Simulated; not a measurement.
Results of a calculation; reference values are marked as such.
Problem. Valence configurations of Sg+ (all share [Rn]). Level of theory: Dirac Kohn-Sham, LDA (Slater exchange, Perdew-Wang correlation), spin-unpolarised, spherical densities, finite nucleus; open shells fill j = l - 1/2 first; Fermi nuclear charge, rms radius 5.97 fm (estimated from 0.836 A^(1/3) + 0.57 fm) (a radial shooting solver on a logarithmic mesh with Libxc functionals). Order these by energy: 5f14 6d1 7s2 7p2; 5f14 6d3 7s1 7p1; 5f14 6d4 7s1; 5f12 6d3 7s2 7p2; 5f14 6d1 7s1.5 7p2.5; 5f14 6d3 7s1.5 7p0.5; 5f14 6d5; 5f13 6d5 7s1; 5f14 6d3 7s0.5 7p1.5; 5f14 6d3 7s2.

Solution. From the lowest, in eV above it: 5f14 6d3 7s2 0.000; 5f14 6d4 7s1 1.731; 5f14 6d3 7s1.5 7p0.5 2.743; 5f14 6d5 5.272; 5f14 6d3 7s1 7p1 5.514; 5f14 6d3 7s0.5 7p1.5 8.313; 5f14 6d1 7s2 7p2 10.083; 5f14 6d1 7s1.5 7p2.5 14.652; 5f13 6d5 7s1 28.175; 5f12 6d3 7s2 7p2 69.352. NIST lists [Rn] 5f14 6d3 7s2 as the ground configuration; this level of theory agrees among the configurations tried. The energies are those of spherical spin-averaged densities, not of single terms.

Cost: 10 timed runs behind this took 0.27 to 0.29 s of wall time each (median 0.28 s), on one thread (processor not recorded).
